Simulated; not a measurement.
Input:

Input:
```yaml
crystal:
  periodic: [false, false, false]
  atoms:
    - {symbol: C, position_ang: [2.54387178, -0.12696763, -0.21923351]}
    - {symbol: C, position_ang: [1.22900230, 0.64106773, -0.27822856]}
    - {symbol: C, position_ang: [0.02564800, -0.27137205, -0.00079196]}
    - {symbol: C, position_ang: [-1.29494307, 0.49346937, -0.16981572]}
    - {symbol: C, position_ang: [-2.50145565, -0.42277896, -0.00481446]}
    - {symbol: O, position_ang: [0.11487750, -0.86036506, 1.27848038]}
    - {symbol: H, position_ang: [2.58587746, -0.86650344, -1.01545914]}
    - {symbol: H, position_ang: [2.63013861, -0.64663342, 0.73203510]}
    - {symbol: H, position_ang: [3.38854888, 0.54913675, -0.32809674]}
    - {symbol: H, position_ang: [1.10878457, 1.09755023, -1.26200936]}
    - {symbol: H, position_ang: [1.23956921, 1.44432586, 0.46484670]}
    - {symbol: H, position_ang: [0.04564665, -1.11970965, -0.69362240]}
    - {symbol: H, position_ang: [-1.33621700, 1.29270989, 0.57653428]}
    - {symbol: H, position_ang: [-1.31269621, 0.95729138, -1.15735122]}
    - {symbol: H, position_ang: [-2.44400547, -0.94790227, 0.94551645]}
    - {symbol: H, position_ang: [-3.42532353, 0.14988884, -0.03434809]}
    - {symbol: H, position_ang: [-2.52586484, -1.16280846, -0.80118342]}
    - {symbol: H, position_ang: [0.10045908, -0.15398527, 1.93522010]}
basis:
  gaussian:
    orbitals: def2-TZVP
hamiltonian:
  xc: b3lyp
  dispersion: d3bj
relax: {f_tol: 0.002, max_steps: 150}
```

Question: Predict the final energy.

Answer: -273.12027 Eh (B3LYP-D3(BJ)/def2-TZVP). The basis has 258 functions.
